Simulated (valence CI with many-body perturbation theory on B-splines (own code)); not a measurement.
# Rg XCVII: calculated level list

Computed by configuration interaction combined with many-body perturbation theory (CI+MBPT): five valence electrons over a frozen Dirac-Fock core [Ne], radial functions for each j: 11 s, 11 p, 10 d, 8 f, 5 g, 2 h, with the one-electron correlation potential Σ1, the two-electron term Σ2, the three-electron term Σ3, Breit, model QED; selected CI, second order for the rest, scaled by the run's own slope (own B-spline code, finite nucleus).

No measured spectrum was set against this ion. As an estimate, large intervals hold to a few tenths of a per cent, small ones and those within an open d or f shell to about a per cent. Among the levels kept, up to 3900 cm⁻¹ of a level comes from second order outside the variational space, and about a tenth of that is noise between levels of different J, which matters for small intervals. The start configuration was taken from a lighter ion of the sequence.

Levels 136 to 180 of 185, with energies above the lowest level, (3s^2 3p1/2^2 3p3/2) J=3/2. "Leading %" is the weight of the configuration and term that name the level; weights of strongly mixed levels are sums over their largest components and can fall short. In the jj column 3d3/2^4 stands for four electrons in 3d with j = 3/2. Lifetimes count E1, E2, E3, M1 and M2 decay at the calculated energies, and are blank where another channel may lead or the interval is too uncertain; long ones can be off by a factor of two.

| No. | Configuration | Term | J | E (eV) | Leading % | Second component | Lifetime | g | Leading jj |
| --- | --- | --- | --- | --- | --- | --- | --- | --- | --- |
| 136 | 3s2 3d3 | 2D | 3/2 | 6857.3 | 13 | 10 % 3s2 3d3 4F | 3.46 fs | 0.967 | 3s 3p1/2 3p3/2 3d3/2^2 (55 %) |
| 137 | 3s 3p2 3d2 | 2P | 1/2 | 6869.1 | 38 | 21 % 3s 3p2 3d2 4D | 3.12 fs | 1.147 | 3s 3p1/2 3p3/2 3d3/2^2 (99 %) |
| 138 | 3s 3p3 3d | 4G° | 11/2 | 6873.2 | 97 |  | 44.2 fs | 1.235 | 3s 3p1/2 3p3/2^2 3d5/2 (97 %) |
| 139 | 3s 3p3 3d | 4F° | 9/2 | 6876.5 | 60 | 29 % 3s 3p3 3d 2G° | 35.5 fs | 1.230 | 3s 3p1/2 3p3/2^2 3d5/2 (96 %) |
| 140 | 3s 3p3 3d | 4D° | 1/2 | 6878.8 | 40 | 21 % 3s 3p3 3d 2P° | 27.2 fs | 0.958 | 3s 3p1/2 3p3/2^2 3d5/2 (90 %) |
| 141 | 3s 3p2 3d2 | 2F | 5/2 | 6892.0 | 29 | 17 % 3s 3p2 3d2 4G | 2.23 fs | 0.964 | 3s 3p1/2 3p3/2 3d3/2^2 (88 %) |
| 142 | 3s 3p2 3d2 | 2D | 3/2 | 6896.5 | 15 | 12 % 3s 3p2 3d2 4F | 2.64 fs | 0.902 | 3s 3p1/2 3p3/2 3d3/2^2 (82 %) |
| 143 | 3s 3p3 3d | 4D° | 5/2 | 6899.9 | 34 | 25 % 3s 3p3 3d 4P° | 27.5 fs | 1.337 | 3s 3p1/2 3p3/2^2 3d5/2 (91 %) |
| 144 | 3s 3p2 3d2 | 2P | 1/2 | 6901.7 | 31 | 22 % 3s 3p2 3d2 4D | 2.41 fs | 1.071 | 3s 3p1/2 3p3/2 3d3/2^2 (90 %) |
| 145 | 3s 3p3 3d | 4D° | 3/2 | 6911.4 | 35 | 22 % 3s 3p3 3d 2D° | 21.4 fs | 1.203 | 3s 3p1/2 3p3/2^2 3d5/2 (96 %) |
| 146 | 3s 3p3 3d | 2S° | 1/2 | 6912.5 | 43 | 32 % 3s 3p3 3d 2P° | 24.4 fs | 1.445 | 3s 3p1/2 3p3/2^2 3d5/2 (95 %) |
| 147 | 3s 3p3 3d | 2F° | 7/2 | 6912.5 | 46 | 14 % 3s 3p3 3d 4D° | 24.1 fs | 1.116 | 3s 3p1/2 3p3/2^2 3d5/2 (81 %) |
| 148 | 3s 3p3 3d | 4D° | 5/2 | 6912.9 | 29 | 18 % 3s 3p3 3d 4P° | 21.0 fs | 1.298 | 3s 3p1/2 3p3/2^2 3d5/2 (86 %) |
| 149 | 3s 3p3 3d | 2P° | 3/2 | 6923.1 | 46 | 16 % 3s 3p3 3d 4S° | 20.8 fs | 1.326 | 3s 3p1/2 3p3/2^2 3d5/2 (82 %) |
| 150 | 3s 3p3 3d | 2G° | 9/2 | 6923.2 | 42 | 17 % 3s2 3p 3d2 4G° | 16.2 fs | 1.125 | 3s 3p1/2 3p3/2^2 3d5/2 (60 %) |
| 151 | 3s 3p3 3d | 4D° | 7/2 | 6926.6 | 18 | 12 % 3s 3p3 3d 2G° | 16.7 fs | 1.209 | 3s 3p1/2 3p3/2^2 3d5/2 (73 %) |
| 152 | 3s 3p3 3d | 4D° | 5/2 | 6931.1 | 25 | 20 % 3s 3p3 3d 2D° | 12.9 fs | 1.177 | 3s 3p1/2 3p3/2^2 3d5/2 (73 %) |
| 153 | 3s 3p3 3d | 2D° | 5/2 | 6948.4 | 40 | 22 % 3s 3p3 3d 4P° | 26.8 fs | 1.195 | 3s 3p1/2 3p3/2^2 3d5/2 (93 %) |
| 154 | 3s 3p3 3d | 4D° | 7/2 | 6952.7 | 36 | 21 % 3s 3p3 3d 2F° | 6.31 fs | 1.195 | 3s 3p1/2 3p3/2^2 3d5/2 (90 %) |
| 155 | 3s 3p3 3d | 2F° | 7/2 | 6955.8 | 40 | 20 % 3s 3p3 3d 4F° | 11.1 fs | 1.195 | 3s 3p1/2 3p3/2^2 3d5/2 (89 %) |
| 156 | 3s 3p3 3d | 2P° | 3/2 | 6956.3 | 22 | 13 % 3s 3p3 3d 2D° | 25.7 fs | 1.088 | 3s 3p1/2 3p3/2^2 3d5/2 (75 %) |
| 157 | 3s 3p3 3d | 2D° | 5/2 | 6961.1 | 30 | 24 % 3s 3p3 3d 2F° | 14.3 fs | 1.066 | 3s 3p1/2 3p3/2^2 3d5/2 (82 %) |
| 158 | 3s 3p3 3d | 2S° | 1/2 | 6966.6 | 20 | 19 % 3s 3p3 3d 4D° | 17.0 fs | 1.200 | 3s 3p1/2 3p3/2^2 3d5/2 (67 %) |
| 159 | 3s2 3d3 | 2D | 3/2 | 6973.0 | 26 | 21 % 3s2 3d3 4F | 1.71 fs | 0.809 | 3s^2 3d3/2^3 (59 %) |
| 160 | 3s 3p3 3d | 2P° | 3/2 | 6978.8 | 22 | 20 % 3s 3p3 3d 2D° | 10.2 fs | 1.124 | 3s 3p1/2 3p3/2^2 3d5/2 (83 %) |
| 161 | 3s 3p3 3d | 2D° | 3/2 | 6986.7 | 22 | 10 % 3s 3p3 3d 2P° | 7.33 fs | 1.188 | 3s 3p1/2 3p3/2^2 3d5/2 (78 %) |
| 162 | 3s 3p3 3d | 4D° | 5/2 | 6987.0 | 13 | 12 % 3s 3p3 3d 2D° | 6.55 fs | 1.129 | 3s 3p1/2 3p3/2^2 3d5/2 (73 %) |
| 163 | 3s2 3p 3d2 | 4G° | 9/2 | 6990.8 | 45 | 21 % 3s 3p3 3d 2G° | 4.36 fs | 1.129 | 3s^2 3p3/2 3d3/2 3d5/2 (68 %) |
| 164 | 3s2 3p 3d2 | 2H° | 11/2 | 6992.2 | 74 | 23 % 3s2 3p 3d2 4G° | 8.68 fs | 1.105 | 3s^2 3p3/2 3d3/2 3d5/2 (97 %) |
| 165 | 3s2 3p 3d2 | 4F° | 7/2 | 7005.8 | 26 | 18 % 3s 3p3 3d 2F° | 3.39 fs | 1.190 | 3s^2 3p3/2 3d3/2 3d5/2 (61 %) |
| 166 | 3s2 3p 3d2 | 2G° | 7/2 | 7009.2 | 40 | 20 % 3s2 3p 3d2 4D° | 6.94 fs | 1.076 | 3s^2 3p3/2 3d3/2 3d5/2 (92 %) |
| 167 | 3s2 3p 3d2 | 4D° | 5/2 | 7014.2 | 24 | 18 % 3s2 3p 3d2 2F° | 5.95 fs | 1.055 | 3s^2 3p3/2 3d3/2 3d5/2 (74 %) |
| 168 | 3s2 3p 3d2 | 4P° | 5/2 | 7015.3 | 41 | 19 % 3s2 3p 3d2 4D° | 4.04 fs | 1.379 | 3s^2 3p3/2 3d3/2 3d5/2 (76 %) |
| 169 | 3s2 3p 3d2 | 4D° | 3/2 | 7021.4 | 22 | 19 % 3s2 3p 3d2 2D° | 4.09 fs | 1.079 | 3s^2 3p3/2 3d3/2 3d5/2 (68 %) |
| 170 | 3s2 3p 3d2 | 2S° | 1/2 | 7031.5 | 21 | 20 % 3s 3p3 3d 2S° | 3.36 fs | 1.504 | 3s^2 3p3/2 3d3/2 3d5/2 (59 %) |
| 171 | 3s2 3p 3d2 | 2G° | 7/2 | 7041.9 | 32 | 16 % 3s2 3p 3d2 2F° | 4.14 fs | 1.088 | 3s^2 3p3/2 3d3/2 3d5/2 (77 %) |
| 172 | 3s2 3p 3d2 | 2G° | 9/2 | 7044.3 | 58 | 16 % 3s2 3p 3d2 2H° | 4.93 fs | 1.066 | 3s^2 3p3/2 3d3/2 3d5/2 (84 %) |
| 173 | 3s2 3p 3d2 | 4D° | 5/2 | 7052.0 | 31 | 18 % 3s2 3p 3d2 2D° | 3.92 fs | 1.163 | 3s^2 3p3/2 3d3/2 3d5/2 (70 %) |
| 174 | 3s2 3p 3d2 | 2D° | 3/2 | 7056.0 | 47 | 10 % 3s2 3p 3d2 4P° | 5.42 fs | 0.964 | 3s^2 3p3/2 3d3/2 3d5/2 (86 %) |
| 175 | 3s2 3p 3d2 | 4S° | 3/2 | 7065.0 | 23 | 13 % 3s 3p3 3d 2P° | 3.24 fs | 1.314 | 3s^2 3p3/2 3d3/2 3d5/2 (62 %) |
| 176 | 3s2 3p 3d2 | 2P° | 1/2 | 7066.8 | 68 | 20 % 3s2 3p 3d2 4D° | 6.60 fs | 0.617 | 3s^2 3p3/2 3d3/2 3d5/2 (93 %) |
| 177 | 3s2 3p 3d2 | 2F° | 5/2 | 7071.2 | 63 | 12 % 3s2 3p 3d2 2D° | 4.38 fs | 0.909 | 3s^2 3p3/2 3d3/2 3d5/2 (79 %) |
| 178 | 3s2 3p2 4p | 2P° | 3/2 | 7098.9 | 36 | 19 % 3s2 3p2 4p 4D° | 10.5 fs | 1.316 | 3s^2 3p1/2^2 4p3/2 (100 %) |
| 179 | 3s 3p 3d3 | 4F° | 3/2 | 7108.5 | 10 | 9 % 3p3 3d2 4F° | 127 fs | 0.795 | 3p1/2^2 3p3/2 3d3/2^2 (63 %) |
| 180 | 3p3 3d2 | 4F° | 5/2 | 7142.3 | 12 | 10 % 3p3 3d2 4G° | 21.7 fs | 0.956 | 3p1/2^2 3p3/2 3d3/2^2 (81 %) |

Where two levels of one J and parity lie close, their mixing, g and order are uncertain.

Time and hardware: the run behind this took 2.6 min of wall time on one thread of Arm Neoverse V2. The host was shared with other jobs, which can slow a run.
